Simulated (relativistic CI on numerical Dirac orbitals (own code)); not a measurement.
## Charge states of polonium

Calculated at this level of theory: Dirac-Coulomb-Breit CI, orbitals from a KLI potential per configuration, model QED, valence Slater integrals scaled by 0.9 (own radial code, finite nucleus).

Each species is treated in one configuration, given outside its closed core. Radial values are for the open shell of highest l, unscaled and averaged over j; ζ includes the Breit term. Labels give the leading LS character, summed over repeated terms.

```csv
Ion,Configuration,Its lowest level,LS weight (%),g_J,g√(J(J+1)),⟨r⟩ (bohr),⟨r²⟩ (bohr²),ζ (cm⁻¹)
Po,4f14 5d10 6s2 6p4,3P_2,81,1.402,3.43,2.835,9.3,13180
Po⁺,4f14 5d10 6s2 6p3,4S°_3/2,56,1.625,3.15,2.641,7.93,15090
Po²⁺,4f14 5d10 6s2 6p2,3P_0,82,,0.00,2.497,7.026,17070
Po³⁺,4f14 5d10 6s2 6p,2P°_1/2,100,0.666,0.58,2.382,6.359,19110
Po⁴⁺,4f14 5d10 6s2,1S_0,100,,0.00,,,
Po⁵⁺,4f14 5d10 6s,2S_1/2,100,2.002,1.73,1.841,3.769,
Po⁶⁺,4f14 5d10,1S_0,100,,0.00,,,
Po⁷⁺,4f14 5d9,2D_5/2,100,1.200,3.55,1.111,1.398,11540
Po⁸⁺,4f14 5d8,3F_4,93,1.232,5.51,1.089,1.341,12130
Po⁹⁺,4f14 5d7,4F_9/2,73,1.268,6.31,1.069,1.289,12720
Po¹⁰⁺,4f14 5d6,5D_4,57,1.360,6.08,1.05,1.242,13320
Po¹¹⁺,4f14 5d5,J = 5/2 (mixed),46,1.669,4.94,1.032,1.199,13930
Po¹²⁺,4f14 5d4,?,?,?,?,?,?,?
Po¹³⁺,4f14 5d3,4F_3/2,62,0.609,1.18,1,1.123,15160
Po¹⁴⁺,4f14 5d2,3F_2,80,0.740,1.81,0.9851,1.089,15790
Po¹⁵⁺,4f14 5d,2D_3/2,100,0.798,1.55,0.9707,1.057,16420
Po¹⁶⁺,4f14,1S_0,100,,0.00,,,
Po¹⁷⁺,4d10 4f14 5s2 5p5,2P°_3/2,100,1.332,2.58,0.8359,0.7805,178700
Po¹⁸⁺,4d10 4f14 5s2 5p4,3P_2,71,1.353,3.31,0.8279,0.7653,183200
Po¹⁹⁺,4d10 4f14 5s2 5p3,J = 3/2 (mixed),46,1.384,2.68,0.82,0.7508,187800
Po²⁰⁺,4d10 4f14 5s2 5p2,3P_0,72,,0.00,0.8123,0.7367,192300
Po²¹⁺,4d10 4f14 5s2 5p,2P°_1/2,100,0.663,0.57,0.8047,0.723,197000
Po²²⁺,4d10 4f14 5s2,1S_0,100,,0.00,,,
Po²³⁺,4d10 4f14 5s,2S_1/2,100,2.000,1.73,0.7314,0.5955,
```

Problem. Fill in the row of Po¹²⁺.

Solution. Its lowest level 3P_0; LS weight (%) 52; g√(J(J+1)) 0.00; ⟨r⟩ (bohr) 1.016; ⟨r²⟩ (bohr²) 1.16; ζ (cm⁻¹) 14540.

At low charge ζ of a weakly bound d or f electron comes out too small.

Cost: 24 timed runs behind this took 0.096 to 0.27 s of wall time each (median 0.13 s), on one thread (processor not recorded).
